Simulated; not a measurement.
`[NH2][AlH][BH]F` + `C=NC=O` → `C=[N][AlH][NH2]` + `O=CBF`  (formal exchange of groups at the Al–B bond)

Computed with an electronic-structure code on PBE0-D4/def2-TZVP structures; ΔE is electronic, products minus reactants. CCSD(T)/CBS adds triple-zeta CCSD(T) − MP2 to the extrapolated MP2 energy (def2 sets, frozen cores). Functionals use def2-TZVPP. Each species was taken in one conformer, which may not be the lowest.

```json
{"level": "B97M-V", "ΔE (eV)": "-0.96"}
{"level": "r2SCANh-D4", "ΔE (eV)": "-0.88"}
{"level": "ωB97X-V", "ΔE (eV)": "-0.87"}
{"level": "r2SCAN0", "ΔE (eV)": "-0.90"}
{"level": "CCSD/def2-SVP", "ΔE (eV)": "-0.92"}
{"level": "SCS-MP2/def2-QZVPP", "ΔE (eV)": "-1.03"}
{"level": "MP2/CBS(def2)", "ΔE (eV)": "-1.03"}
{"level": "CCSD/CBS(def2)", "ΔE (eV)": "-0.99"}
```

Q: What does CCSD(T)/CBS give? (Best estimate.)

A: The calculation gave: -0.95 eV. The listed levels differ from it by -0.01, 0.07, 0.08, 0.05, 0.03, -0.08, -0.08, -0.04 eV.

Largest T1 diagnostic among the species: 0.016.

In def2-TZVPP, CCSD(T) changes the Hartree–Fock value by +0.11 eV (the triples alone add +0.04 eV) and MP2 changes it by +0.04 eV. Leaving LDA and LC-ωPBE aside and taking each functional with its dispersion term where it has one, the values, not all of them listed here, spread over 0.30 eV, from BHLYP-D4 to revPBE-D4. LDA lies +0.04 eV from PBE without D4. From BLYP to BHLYP (50 % exact exchange), in def2-TZVPP and without D4, ΔE moves by −0.14 eV.

CCSD(T)/CBS has its own doubt, a few kJ/mol and more with outer-core shells, so smaller differences from it don't rank the levels.

Wall times of runs on species here (6 to 9 atoms): revPBE-D4/def2-TZVPP single point (4 runs), 0.95 to 2.2 s each; PBE0-D4/def2-TZVPP single point (4 runs), 1 to 3 s each; B97M-V/def2-TZVPP single point (4 runs), 3.1 to 10 s each; PBE0-D4/def2-TZVP vibrational analysis (4 runs), 32 s to 2 min each. They ran on 2 threads of various Arm Neoverse and Intel Xeon processors. The hosts were shared, so the times are rough. The program was a development build.
